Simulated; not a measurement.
`C[SiH2]C(F)Cl` and `FC(Cl)CBr` differ in one atom or group.

PBE0-D4/def2-TZVP geometries, multiplicity 1. Each molecule was computed in one conformer, which needn't be the lowest.

Scalar relativity is left out up to krypton.

```json
{"property": "HOMO–LUMO gap (PBE0/def2-TZVPP) / eV", "`C[SiH2]C(F)Cl`": "8.35"}
{"property": "HOMO energy (ωB97M-V/def2-TZVPP) / eV", "`C[SiH2]C(F)Cl`": "-10.45"}
{"property": "LUMO energy (ωB97M-V/def2-TZVPP) / eV", "`C[SiH2]C(F)Cl`": "1.87"}
{"property": "HOMO–LUMO gap (PBE/def2-TZVPP) / eV", "`C[SiH2]C(F)Cl`": "5.97"}
{"property": "size of the dipole moment (PBE/def2-TZVPP) / D", "`C[SiH2]C(F)Cl`": "1.46"}
{"property": "LUMO energy (B3LYP/def2-TZVPP) / eV", "`C[SiH2]C(F)Cl`": "-0.09"}
```

(1) Give the same properties after the change, and the shifts. (Estimate.)

Results:

(1) Computed: 
```csv
property,`FC(Cl)CBr`,shift
HOMO–LUMO gap (PBE0/def2-TZVPP) / eV,7.94,-0.41
HOMO energy (ωB97M-V/def2-TZVPP) / eV,-10.62,-0.17
LUMO energy (ωB97M-V/def2-TZVPP) / eV,1.65,-0.22
HOMO–LUMO gap (PBE/def2-TZVPP) / eV,5.55,-0.42
size of the dipole moment (PBE/def2-TZVPP) / D,1.24,-0.22
LUMO energy (B3LYP/def2-TZVPP) / eV,-0.71,-0.62
```

With PBE0 the HOMO falls by 0.18 eV and the LUMO falls by 0.60 eV, so the gap narrows by about 0.42 eV. PBE moves the HOMO by -0.25 eV and ωB97M-V by -0.17 eV. Dipoles are sizes alone; their direction can turn.

B3LYP here is the variant with VWN-RPA as its local correlation; programs differ in this.

Spin–orbit coupling is left out; it splits and shifts lone-pair levels of the heavy atoms by tenths of an eV.

Positive LUMOs are unbound, so they and the gaps depend on the basis.

Wall times of runs on species here (8 to 11 atoms): PBE0-D4/def2-TZVPP single point (2 runs), 1.6 to 2.6 s each; wB97M-V/def2-TZVPP single point (2 runs), 5.5 to 10 s each; PBE0-D4/def2-TZVP relaxation (2 runs), 15 to 21 s each. They ran on 4 threads of Arm Neoverse V2 or Intel Xeon 6975P-C. The hosts were shared with other jobs. The program was a development build.
